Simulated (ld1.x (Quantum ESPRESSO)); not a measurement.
# PBE PAW dataset for Pt, scalar-relativistic all-electron reference.

* Element: platinum
* Generator: ld1.x (Quantum ESPRESSO) 7.5
* Type: PAW
* Functional: PBE
* Relativity: scalar-relativistic
* Frozen core: [Xe] 4f14
* Valence charge: 10
* Reference configuration: 5d9 6s0.5 6p0.5
* Partial waves: 6s (bound): rcut 1.95, rcutus 2.65 bohr; 6s channel at 0.6 Ry: rcut 1.95, rcutus 2.65 bohr; 6p (bound): rcut 1.70, rcutus 2.40 bohr; 6p channel at 1.75 Ry: rcut 1.70, rcutus 2.40 bohr; 5d (bound): rcut 1.00, rcutus 1.30 bohr; 5d channel at 0.1 Ry: rcut 1.00, rcutus 1.30 bohr
* Local potential: all-electron potential smoothed inside 1.65 bohr (lloc = -1)
* Core correction: Bessel-smoothed model core inside 1.05 bohr
* Augmentation charge: BESSEL, radius 0.95 bohr

All-electron outer shells of the reference configuration (PBE, scalar-relativistic, ld1.x):

```tsv
shell	level (eV)	outermost node (bohr)	outermost maximum (bohr)
4f	-71.15	–	0.38
5p	-57.12	0.53	0.98
5d	-7.20	0.57	1.26
6s	-6.46	1.14	2.35
6p	-1.40	1.36	3.55
```

Q: Does the generator finish with these settings?

A: No. ld1.x (Quantum ESPRESSO) 7.5 stopped with "new_paw_hamiltonian: negative rho": the spherical valence density built from the smooth waves and the augmentation charge turned negative at some radius.

The run behind this lasted 0.19 s of wall time on one thread (processor not recorded).
